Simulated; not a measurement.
Values are calculated unless marked as measured or tabulated.
Pu67+, configuration [Ar] 3d9. Level of theory: non-relativistic Kohn-Sham, LB94 model potential, spin-polarised, spherical densities, point nucleus; open shells are filled with parallel spins first (spin-orbit coupling, left out, can overturn this in heavy ions); relativity is left out, which matters for an element this heavy (a radial shooting solver on a logarithmic mesh with Libxc functionals).

Normalised radial functions P(r) = r R(r), r in bohr:

```
   r/bohr * 3p down, o 3d down (the largest magnitude, 2.85, reaches the edge; | marks zero, & curves that meet)
 0.000534                             &
0.0007413                             &
 0.001029                             &
 0.001429                             &
 0.001983                             &
 0.002753                             o*
 0.003821                             o*
 0.005305                             o *
 0.007364                             o  *
  0.01022                             o    *
  0.01419                             |o      *
  0.01954                             | o         *
  0.02713                             |   o          *
  0.03766                             |       o       *
  0.05228                             |         *    o
  0.07258                          *  |                     o
   0.1007          *                  |                          o
   0.1399  *                          |                        o
   0.1942        *                    |               o
   0.2695                    *        |     o
   0.3741                           * |o
   0.5194                             &
```

3p down: eigenvalue -8455.3 eV, 1 radial node at r = 0.0687 bohr, <r> = 0.153 bohr, 90 % of the charge inside 0.227 bohr. 3d down: eigenvalue -7992.7 eV, 0 radial nodes, <r> = 0.132 bohr, 90 % of the charge inside 0.202 bohr.

Cost: the calculation behind this needed 0.22 s of wall time on one thread (processor not recorded).
